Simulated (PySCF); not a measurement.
Isomers of C4H8O3Si.

All values: PBE0/pcSseg-1 (PySCF) at GFN2-xTB geometries, gas phase, one conformer each.

Task: Rank by LUMO energy, lowest first.
A. `[CH3:1][CH2:2][C@@H:3]1[O:4][SiH2:5][O:6][C:7]1=[O:8]` with C1–C2–C3–O4 62°
B. `[CH2:1]=[CH:2][O:3][SiH:4]1[O:5][CH2:6][CH2:7][O:8]1` with C1–C2–O3–Si4 -14°, C2–O3–Si4–O5 -165°, O3–Si4–O5–C6 -126°, Si4–O5–C6–C7 -5°, O5–C6–C7–O8 18°, C6–C7–O8–Si4 -23°
C. `[CH3:1][C:2](=[O:3])[C:4](=[O:5])[CH2:6][SiH2:7][OH:8]` with C1–C2–C4–O5 -40°, C2–C4–C6–Si7 88°, C4–C6–Si7–O8 -64°, C6–Si7–O8–H 10°
D. `[CH2:1]=[CH:2][O:3][SiH2:4][CH2:5][C:6](=[O:7])[OH:8]` with C1–C2–O3–Si4 0°, C2–O3–Si4–C5 179°, O3–Si4–C5–C6 173°, Si4–C5–C6–O7 22°, C5–C6–O8–H 180°
E. `[O:1]=[C:2]1[CH2:3][O:4][C@H:5]([CH2:6][OH:7])[SiH2:8]1` with O4–C5–C6–O7 65°, C5–C6–O7–H -53°, O1–C2–C3–O4 -165°, C2–C3–O4–C5 -44°, C3–O4–C5–C6 171°, O4–C5–Si8–C2 -28°
F. `[CH2:1]=[C:2]([O:3][CH3:4])[C:5](=[O:6])[O:7][SiH3:8]` with C1–C2–O3–C4 0°, C1–C2–C5–O6 0°, C2–C5–O7–Si8 180°

Result: C (-2.41 eV), E (-1.57 eV), F (-1.14 eV), A (-0.17 eV), D (0.10 eV), B (0.44 eV).

Task: Rank by the highest Hirshfeld charge on any atom, lowest value first.
A. `[CH3:1][CH2:2][C@@H:3]1[O:4][SiH2:5][O:6][C:7]1=[O:8]` with C1–C2–C3–O4 62°
B. `[CH3:1][C:2](=[O:3])[C:4](=[O:5])[CH2:6][SiH2:7][OH:8]` with C1–C2–C4–O5 -40°, C2–C4–C6–Si7 88°, C4–C6–Si7–O8 -64°, C6–Si7–O8–H 10°
C. `[CH2:1]=[CH:2][O:3][SiH2:4][CH2:5][C:6](=[O:7])[OH:8]` with C1–C2–O3–Si4 0°, C2–O3–Si4–C5 179°, O3–Si4–C5–C6 173°, Si4–C5–C6–O7 22°, C5–C6–O8–H 180°
D. `[CH2:1]=[CH:2][O:3][SiH:4]1[O:5][CH2:6][CH2:7][O:8]1` with C1–C2–O3–Si4 -14°, C2–O3–Si4–O5 -165°, O3–Si4–O5–C6 -126°, Si4–O5–C6–C7 -5°, O5–C6–C7–O8 18°, C6–C7–O8–Si4 -23°
E. `[O:1]=[C:2]1[CH2:3][O:4][C@H:5]([CH2:6][OH:7])[SiH2:8]1` with O4–C5–C6–O7 65°, C5–C6–O7–H -53°, O1–C2–C3–O4 -165°, C2–C3–O4–C5 -44°, C3–O4–C5–C6 171°, O4–C5–Si8–C2 -28°

Result: E (+0.327 e), C (+0.400 e), B (+0.418 e), A (+0.497 e), D (+0.509 e).

Task: Rank by the highest IAO charge on any atom, highest value first.
A. `[CH2:1]=[CH:2][O:3][SiH:4]1[O:5][CH2:6][CH2:7][O:8]1` with C1–C2–O3–Si4 -14°, C2–O3–Si4–O5 -165°, O3–Si4–O5–C6 -126°, Si4–O5–C6–C7 -5°, O5–C6–C7–O8 18°, C6–C7–O8–Si4 -23°
B. `[CH2:1]=[CH:2][O:3][SiH2:4][CH2:5][C:6](=[O:7])[OH:8]` with C1–C2–O3–Si4 0°, C2–O3–Si4–C5 179°, O3–Si4–C5–C6 173°, Si4–C5–C6–O7 22°, C5–C6–O8–H 180°
C. `[CH3:1][C:2](=[O:3])[C:4](=[O:5])[CH2:6][SiH2:7][OH:8]` with C1–C2–C4–O5 -40°, C2–C4–C6–Si7 88°, C4–C6–Si7–O8 -64°, C6–Si7–O8–H 10°
D. `[CH3:1][CH2:2][C@@H:3]1[O:4][SiH2:5][O:6][C:7]1=[O:8]` with C1–C2–C3–O4 62°
E. `[O:1]=[C:2]1[CH2:3][O:4][C@H:5]([CH2:6][OH:7])[SiH2:8]1` with O4–C5–C6–O7 65°, C5–C6–O7–H -53°, O1–C2–C3–O4 -165°, C2–C3–O4–C5 -44°, C3–O4–C5–C6 171°, O4–C5–Si8–C2 -28°
F. `[CH2:1]=[C:2]([O:3][CH3:4])[C:5](=[O:6])[O:7][SiH3:8]` with C1–C2–O3–C4 0°, C1–C2–C5–O6 0°, C2–C5–O7–Si8 180°

Result: A (+1.487 e), D (+1.227 e), C (+1.054 e), B (+1.016 e), F (+0.858 e), E (+0.635 e).

All values together:

| SMILES | μ (D) | HOMO (eV) | LUMO (eV) | lowest IAO charge (e) | highest IAO charge (e) | lowest Hirshfeld charge (e) | highest Hirshfeld charge (e) |
| --- | --- | --- | --- | --- | --- | --- | --- |
| O=C1CO[C@H](CO)[SiH2]1 | 0.67 | -6.74 | -1.57 | -0.547 (O) | +0.635 (Si) | -0.234 (O) | +0.327 (Si) |
| CC(=O)C(=O)C[SiH2]O | 2.86 | -7.45 | -2.41 | -0.808 (O) | +1.054 (Si) | -0.322 (O) | +0.418 (Si) |
| C=CO[SiH2]CC(=O)O | 1.36 | -7.06 | 0.10 | -0.611 (C) | +1.016 (Si) | -0.263 (O) | +0.400 (Si) |
| C=CO[SiH]1OCCO1 | 1.04 | -7.26 | 0.44 | -0.652 (O) | +1.487 (Si) | -0.245 (O) | +0.509 (Si) |
| CC[C@@H]1O[SiH2]OC1=O | 3.25 | -7.97 | -0.17 | -0.659 (O) | +1.227 (Si) | -0.258 (O) | +0.497 (Si) |
| C=C(OC)C(=O)O[SiH3] | 2.38 | -7.13 | -1.14 | -0.565 (O) | +0.858 (Si) | -0.246 (O) | +0.393 (Si) |

Conformers: `[O:1]=[C:2]1[CH2:3][O:4][C@H:5]([CH2:6][OH:7])[SiH2:8]1` with O4–C5–C6–O7 65°, C5–C6–O7–H -53°, O1–C2–C3–O4 -165°, C2–C3–O4–C5 -44°, C3–O4–C5–C6 171°, O4–C5–Si8–C2 -28°; `[CH3:1][C:2](=[O:3])[C:4](=[O:5])[CH2:6][SiH2:7][OH:8]` with C1–C2–C4–O5 -40°, C2–C4–C6–Si7 88°, C4–C6–Si7–O8 -64°, C6–Si7–O8–H 10°; `[CH2:1]=[CH:2][O:3][SiH2:4][CH2:5][C:6](=[O:7])[OH:8]` with C1–C2–O3–Si4 0°, C2–O3–Si4–C5 179°, O3–Si4–C5–C6 173°, Si4–C5–C6–O7 22°, C5–C6–O8–H 180°; `[CH2:1]=[CH:2][O:3][SiH:4]1[O:5][CH2:6][CH2:7][O:8]1` with C1–C2–O3–Si4 -14°, C2–O3–Si4–O5 -165°, O3–Si4–O5–C6 -126°, Si4–O5–C6–C7 -5°, O5–C6–C7–O8 18°, C6–C7–O8–Si4 -23°; `[CH3:1][CH2:2][C@@H:3]1[O:4][SiH2:5][O:6][C:7]1=[O:8]` with C1–C2–C3–O4 62°; `[CH2:1]=[C:2]([O:3][CH3:4])[C:5](=[O:6])[O:7][SiH3:8]` with C1–C2–O3–C4 0°, C1–C2–C5–O6 0°, C2–C5–O7–Si8 180°.

Run times: 6 timed runs behind this (PBE0/pcSseg-1 NMR shielding; inputs of 16 atoms) took 28 to 58 s of wall time each (median 48 s), on one thread of Arm Neoverse N1 or Arm Neoverse V2. The hosts were shared, so the times are rough.
